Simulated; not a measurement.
All-electron atom: the francium ion Fr80+ in [He] 2s2 2p3.

Calculated with a radial shooting solver on a logarithmic mesh with Libxc functionals: non-relativistic Kohn-Sham, PBE, spin-polarised, spherical densities, point nucleus; open shells are filled with parallel spins first (spin-orbit coupling, left out, can overturn this in heavy ions); relativity is left out, which matters for an element this heavy.

Energy parts (hartree):
total: -11924.9543
kinetic: 11924.7263
electron-nucleus: -24219.3278
Hartree: 478.1246
exchange-correlation: -108.4775

Orbitals (lengths in bohr, moments of r in powers of bohr; r(90%) holds 90 % of the orbital's charge):
[
 {"orbital": "1s up", "occ.": "1", "eigenvalue (hartree)": "-3616.263", "<r>": "0.01736", "r(90%)": "0.0308", "<r^4>": "4.069e-07", "<1/r>": "86.54"},
 {"orbital": "1s down", "occ.": "1", "eigenvalue (hartree)": "-3614.015", "<r>": "0.01735", "r(90%)": "0.0308", "<r^4>": "4.058e-07", "<1/r>": "86.58"},
 {"orbital": "2s up", "occ.": "1", "eigenvalue (hartree)": "-856.8760", "<r>": "0.07088", "r(90%)": "0.108", "<r^4>": "0.00005656", "<1/r>": "21.09"},
 {"orbital": "2s down", "occ.": "1", "eigenvalue (hartree)": "-853.2193", "<r>": "0.07103", "r(90%)": "0.108", "<r^4>": "0.00005706", "<1/r>": "21.03"},
 {"orbital": "2p up", "occ.": "3", "eigenvalue (hartree)": "-845.9181", "<r>": "0.05956", "r(90%)": "0.0955", "<r^4>": "0.00003427", "<1/r>": "21.05"},
 {"orbital": "2p down", "occ.": "0", "eigenvalue (hartree)": "-841.3554", "<r>": "0.05971", "r(90%)": "0.0958", "<r^4>": "0.00003466", "<1/r>": "21.01"}
]

The highest occupied level is 2p up at -23019 eV. The electron density at the nucleus is 4.642e+05 e/bohr^3.

The calculation behind this took 0.07 s on one thread (processor not recorded).
